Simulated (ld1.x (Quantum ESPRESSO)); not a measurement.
# Building the PAW potential for thulium (Tm) (PBEsol, scalar-relativistic).

```json
{"Element": "Tm", "Generator": "ld1.x (Quantum ESPRESSO) 7.5", "Type": "PAW", "Functional": "PBEsol", "Relativity": "scalar-relativistic", "Frozen core": "[Kr] 4d10", "Valence charge": "23", "Reference configuration": "4f12 5s2 5p6 5d1 6s2 6p0", "Partial waves": "5s (bound): rcut 2.00, rcutus 2.15 bohr; 6s (bound): rcut 2.00, rcutus 2.15 bohr; 5p (bound): rcut 1.90, rcutus 2.10 bohr; 6p (bound, empty): rcut 1.90, rcutus 2.10 bohr; 5d (bound): rcut 2.75, rcutus 2.90 bohr; 5d channel at 1.1 Ry: rcut 2.75, rcutus 2.90 bohr; 4f (bound): rcut 0.60, rcutus 0.65 bohr; 4f channel at -0.25 Ry: rcut 0.60, rcutus 0.65 bohr", "Local potential": "all-electron potential smoothed inside 1.90 bohr (lloc = -2)", "Core correction": "Bessel-smoothed model core inside 0.50 bohr", "Augmentation charge": "BESSEL, radius 0.50 bohr"}
```

All-electron outer shells of the reference configuration (PBEsol, scalar-relativistic, ld1.x):

| shell | level (eV) | outermost node (bohr) | outermost maximum (bohr) |
| --- | --- | --- | --- |
| 4p | -333.55 | 0.26 | 0.49 |
| 4d | -178.84 | 0.24 | 0.50 |
| 5s | -57.69 | 0.59 | 1.08 |
| 5p | -30.40 | 0.63 | 1.24 |
| 4f | -9.60 | – | 0.49 |
| 6s | -4.51 | 1.46 | 3.13 |
| 5d | -1.99 | 0.71 | 1.87 |
| 6p | -1.31 | 1.78 | 4.33 |

(1) Is the overlap operator S = 1 + Σ q|β⟩⟨β| positive definite (Bessel basis up to 400 Ry)?

## Answers

(1) No: its lowest eigenvalue is -0.214, in the s channel, so the generalised eigenproblem breaks down once the basis is large enough.

Test run stopped at test 1 of 7 (negative rho).

The ghost test of this file was not conclusive. Its overlap operator is not positive definite in a basis up to 400 Ry (lowest eigenvalue s -0.21), so the file is unfit for use: the generalised eigenproblem breaks down once the basis is large enough, and its test numbers describe a broken file.

The calculation behind this needed 2.9 s (wall time) on one thread (processor not recorded).
